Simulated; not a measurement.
Born–Oppenheimer molecular dynamics of FGeH7Si (10 atoms, charge 0, multiplicity 1). It starts at the highest image of a converged band. Of that band: Neighbouring images differ by up to 1.6 eV, so the band resolves the path poorly. A vibrational analysis at the climbing image gives one clearly imaginary mode, 876i cm⁻¹: a first-order saddle point.

The calculation used RKS PBE-D4/def2-SVP.

| Item | Value |
| --- | --- |
| ensemble | NVE (velocity Verlet) |
| time step | 0.5 fs |
| steps asked | 200 |
| starting velocities drawn for | 300 K |
| seed | 7601 |

First frame:

```xyz
10
Properties=species:S:1:pos:R:3
Ge -0.106 -0.050 -0.136
F 0.291 -0.202 1.908
H 1.365 0.434 -0.218
H -0.948 0.942 -0.997
H -0.275 -1.514 -0.589
Si -2.591 0.092 1.137
H -3.151 -0.651 -0.050
H -3.248 -0.472 2.377
H -2.967 1.545 1.010
H -0.856 -0.124 1.740
```

(1) What does the run give?

(2) What happens to the structure?

(3) How do temperature and energy run in time?

Answers

(1) All steps were run.

```yaml
steps_done: 200
time_covered: 100 fs
mean_temperature_over_the_second_half: 1271 K
spread_of_the_potential_energy_over_the_second_half: 18.5 meV per atom
mean_potential_energy_of_the_second_half_above_the_start: -100.4 meV per atom
```

The conserved energy stayed within 0.26 meV per atom of its start (net change 0.054 meV per atom), so the integration is sound. The kinetic energy rose, since the run started high on the potential surface and went downhill. It ends in pieces (FH + GeH6Si), so much of that is their flight and rotation, not heat. A run of 0.1 ps of so small a system gives no equilibrium averages. The orbitals stay closed-shell, which can raise the energy where a bond breaks towards radicals; this wasn't checked here.

(2) Between its relaxed ends the band would form Ge1–Si6, F2–H10 and break Ge1–F2, Si6–H10. These pairs go: Ge1–Si6 2.80 → 2.53 Å, F2–H10 1.16 → 0.98 Å, Ge1–F2 2.09 → 4.30 Å, Si6–H10 1.85 → 3.85 Å. In the last frame they stand as after the step (other bonds may differ from the relaxed reactants and products). It ends as FH + GeH6Si. Pairs count as bonded within 1.25 times the sum of covalent radii (0.12 Å more for H–H). This is one draw of velocities; another would differ in detail.

(3) 
```
time (fs)  T (K)  potential energy less start (eV)  conserved less start (meV/atom)
        0    300                             0.000                             0.00
        8    220                             0.083                             0.03
       16    341                            -0.042                             0.04
       24    572                            -0.282                             0.02
       32    917                            -0.637                             0.09
       40   1391                            -1.128                             0.01
       48   1580                            -1.324                            -0.11
       56   1398                            -1.137                            -0.16
       64   1101                            -0.829                            -0.07
       72   1018                            -0.742                             0.11
       80   1220                            -0.949                             0.21
       88   1451                            -1.188                             0.15
       96   1436                            -1.175                             0.01
```

Run time: 5.1 min on 2 threads of Arm Neoverse V2, with other jobs on the host, peak memory 0.14 GiB.
